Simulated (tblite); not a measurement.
C4H16GeSi2.
Numbering: `[CH3:1][C@@H:2]([SiH3:3])[Ge@@H:4]([CH3:5])[CH2:6][SiH3:7]` (hydrogens: H8, H9, H10 on C1; H11 on C2; H12, H13, H14 on Si3; H15 on Ge4; H16, H17, H18 on C5; H19, H20 on C6; H21, H22, H23 on Si7)

Computed with GFN2-xTB (tblite), gas phase: L-BFGS steps from a force-field or distance-geometry start until the largest atomic force falls under 0.01 eV/Å.

Step 14: E = -600.7875 eV
```
atom  x, y, z in Å  |  force x, y, z in eV/Å
C1     -2.0888    1.3332   -0.6676   -0.034   0.018  -0.025
C2     -1.0803    0.6302    0.2338    0.029  -0.002  -0.019
Si3    -1.9249   -0.3308    1.6333   -0.022  -0.027   0.007
Ge4     0.0885   -0.5864   -0.8361    0.000   0.013   0.042
C5      1.0408    0.4392   -2.2422    0.006   0.003   0.000
C6      1.4028   -1.5192    0.3278   -0.006   0.010  -0.024
Si7     2.4530   -0.2736    1.2905    0.027   0.016   0.019
H8     -1.5833    1.9194   -1.4346    0.008   0.005  -0.023
H9     -2.7243    0.6035   -1.1665   -0.011  -0.025  -0.024
H10    -2.7341    2.0065   -0.1046    0.012   0.003   0.055
H11    -0.4266    1.3852    0.6794   -0.001   0.006  -0.002
H12    -2.8123    0.5632    2.3797   -0.026   0.042   0.003
H13    -0.9256   -0.8877    2.5459    0.030   0.006   0.040
H14    -2.7041   -1.4220    1.0483   -0.062  -0.046  -0.005
H15    -0.8084   -1.6252   -1.5115    0.026  -0.013  -0.021
H16     0.3549    0.8594   -2.9734    0.004  -0.031   0.019
H17     1.7555   -0.1855   -2.7716   -0.021   0.006   0.012
H18     1.5856    1.2591   -1.7799    0.007  -0.001  -0.039
H19     0.8832   -2.1796    1.0210   -0.012   0.031  -0.051
H20     2.0433   -2.1479   -0.2900   -0.012   0.016  -0.002
H21     1.6076    0.5428    2.1624   -0.027   0.004   0.052
H22     3.4452   -0.9769    2.1039    0.031  -0.049   0.021
H23     3.1476    0.6201    0.3619    0.053   0.016  -0.037
```

Step 15: E = -600.7886 eV
```
atom  x, y, z in Å  |  force x, y, z in eV/Å
C1     -2.0895    1.3330   -0.6676   -0.040   0.016  -0.035
C2     -1.0797    0.6271    0.2323   -0.041   0.048  -0.015
Si3    -1.9269   -0.3309    1.6330   -0.034  -0.025   0.015
Ge4     0.0901   -0.5850   -0.8355    0.000  -0.012  -0.010
C5      1.0412    0.4388   -2.2437    0.014   0.014  -0.007
C6      1.4036   -1.5175    0.3263    0.011   0.013  -0.005
Si7     2.4554   -0.2753    1.2916    0.022   0.023   0.029
H8     -1.5842    1.9203   -1.4353   -0.003  -0.009   0.003
H9     -2.7278    0.6059   -1.1679    0.006  -0.021  -0.014
H10    -2.7345    2.0062   -0.1023    0.037  -0.011   0.041
H11    -0.4303    1.3845    0.6789    0.022   0.007   0.008
H12    -2.8141    0.5629    2.3810   -0.019   0.042  -0.009
H13    -0.9295   -0.8850    2.5485    0.041  -0.001   0.042
H14    -2.7088   -1.4232    1.0535   -0.056  -0.043  -0.010
H15    -0.8050   -1.6257   -1.5129    0.033  -0.003  -0.012
H16     0.3555    0.8582   -2.9754   -0.004  -0.032   0.019
H17     1.7560   -0.1852   -2.7738   -0.023  -0.003   0.017
H18     1.5867    1.2600   -1.7845    0.007   0.001  -0.030
H19     0.8827   -2.1771    1.0185   -0.016   0.016  -0.038
H20     2.0447   -2.1464   -0.2901   -0.012   0.009  -0.012
H21     1.6112    0.5408    2.1653   -0.028   0.003   0.048
H22     3.4476   -0.9775    2.1059    0.029  -0.055   0.018
H23     3.1508    0.6181    0.3643    0.057   0.023  -0.044
```

Step 16: E = -600.7899 eV
```
atom  x, y, z in Å  |  force x, y, z in eV/Å
C1     -2.0910    1.3331   -0.6683   -0.033   0.006  -0.031
C2     -1.0798    0.6242    0.2304   -0.107   0.081   0.000
Si3    -1.9298   -0.3316    1.6329   -0.038  -0.021   0.021
Ge4     0.0920   -0.5834   -0.8351   -0.001  -0.026  -0.062
C5      1.0417    0.4385   -2.2454    0.016   0.020  -0.008
C6      1.4048   -1.5151    0.3245    0.032   0.022   0.020
Si7     2.4587   -0.2768    1.2934    0.020   0.031   0.034
H8     -1.5853    1.9213   -1.4361   -0.017  -0.019   0.026
H9     -2.7318    0.6082   -1.1698    0.021  -0.013  -0.002
H10    -2.7343    2.0056   -0.0988    0.052  -0.022   0.019
H11    -0.4342    1.3838    0.6785    0.036   0.004   0.014
H12    -2.8166    0.5635    2.3822   -0.007   0.035  -0.026
H13    -0.9331   -0.8818    2.5523    0.038  -0.002   0.031
H14    -2.7154   -1.4255    1.0593   -0.041  -0.029  -0.010
H15    -0.8005   -1.6263   -1.5148    0.037   0.005  -0.003
H16     0.3559    0.8562   -2.9774   -0.018  -0.027   0.013
H17     1.7561   -0.1850   -2.7760   -0.017  -0.018   0.017
H18     1.5881    1.2611   -1.7905    0.009   0.008  -0.016
H19     0.8818   -2.1739    1.0149   -0.020  -0.001  -0.019
H20     2.0462   -2.1443   -0.2906   -0.008   0.002  -0.023
H21     1.6148    0.5384    2.1697   -0.020  -0.002   0.035
H22     3.4511   -0.9794    2.1085    0.018  -0.053   0.008
H23     3.1558    0.6163    0.3662    0.051   0.020  -0.036
```

Step 17: E = -600.7916 eV
```
atom  x, y, z in Å  |  force x, y, z in eV/Å
C1     -2.0935    1.3333   -0.6696   -0.017  -0.007  -0.012
C2     -1.0817    0.6220    0.2282   -0.140   0.081   0.023
Si3    -1.9340   -0.3328    1.6330   -0.032  -0.014   0.023
Ge4     0.0943   -0.5817   -0.8355   -0.006  -0.021  -0.089
C5      1.0427    0.4385   -2.2476    0.013   0.022  -0.009
C6      1.4069   -1.5117    0.3225    0.048   0.030   0.043
Si7     2.4633   -0.2780    1.2963    0.020   0.035   0.031
H8     -1.5870    1.9222   -1.4369   -0.029  -0.021   0.039
H9     -2.7365    0.6107   -1.1724    0.029  -0.004   0.010
H10    -2.7331    2.0044   -0.0939    0.049  -0.022  -0.009
H11    -0.4386    1.3830    0.6781    0.037  -0.006   0.013
H12    -2.8198    0.5650    2.3832    0.006   0.024  -0.045
H13    -0.9370   -0.8779    2.5576    0.022   0.001   0.007
H14    -2.7245   -1.4290    1.0664   -0.016  -0.006  -0.005
H15    -0.7940   -1.6270   -1.5173    0.036   0.006   0.001
H16     0.3559    0.8531   -2.9796   -0.034  -0.016   0.000
H17     1.7560   -0.1853   -2.7784   -0.006  -0.036   0.012
H18     1.5901    1.2628   -1.7982    0.012   0.018   0.000
H19     0.8801   -2.1698    1.0099   -0.018  -0.017   0.003
H20     2.0479   -2.1416   -0.2917   -0.004  -0.003  -0.030
H21     1.6189    0.5353    2.1760   -0.006  -0.010   0.017
H22     3.4556   -0.9829    2.1119    0.000  -0.045  -0.009
H23     3.1629    0.6143    0.3679    0.036   0.008  -0.015
```

Problem. Estimate the geometry and energy of step 18. (The exact step hangs on the optimiser's Hessian estimate; all steps are aligned on step 17, rigid shifts and turns removed.)

Solution. E = -600.7930 eV, largest force 0.123 eV/Å
```
atom  x, y, z in Å  |  force x, y, z in eV/Å
C1     -2.0963    1.3334   -0.6710   -0.001  -0.016   0.013
C2     -1.0856    0.6211    0.2266   -0.109   0.040   0.041
Si3    -1.9386   -0.3344    1.6335   -0.017  -0.006   0.021
Ge4     0.0963   -0.5802   -0.8371   -0.011   0.004  -0.066
C5      1.0438    0.4388   -2.2499    0.007   0.020  -0.012
C6      1.4097   -1.5079    0.3213    0.045   0.029   0.048
Si7     2.4683   -0.2783    1.2997    0.021   0.031   0.020
H8     -1.5890    1.9228   -1.4370   -0.030  -0.013   0.035
H9     -2.7405    0.6129   -1.1748    0.024  -0.003   0.015
H10    -2.7310    2.0030   -0.0892    0.021  -0.005  -0.030
H11    -0.4422    1.3821    0.6779    0.023  -0.018   0.007
H12    -2.8228    0.5669    2.3832    0.012   0.015  -0.055
H13    -0.9403   -0.8739    2.5628    0.002   0.006  -0.021
H14    -2.7337   -1.4324    1.0730    0.008   0.016   0.001
H15    -0.7870   -1.6277   -1.5198    0.028  -0.002  -0.004
H16     0.3553    0.8497   -2.9816   -0.042  -0.004  -0.013
H17     1.7557   -0.1862   -2.7803    0.003  -0.045   0.007
H18     1.5923    1.2648   -1.8057    0.012   0.024   0.011
H19     0.8782   -2.1659    1.0050   -0.006  -0.022   0.017
H20     2.0494   -2.1389   -0.2933   -0.002   0.000  -0.026
H21     1.6227    0.5321    2.1824    0.007  -0.015   0.002
H22     3.4600   -0.9872    2.1149   -0.016  -0.034  -0.023
H23     3.1706    0.6124    0.3693    0.020  -0.004   0.011
```

The energy changes by -0.0015 eV. The first-order estimate −F·Δx gives -0.0021 eV and the mean of the old and new forces, exact on a quadratic surface, -0.0015 eV. The step makes an angle of 73° with the force vector and moves no atom by more than 0.012 Å.

The cost below is that of the whole relaxation. The run took 0.63 s on one thread of an Arm Neoverse V1, shared host.
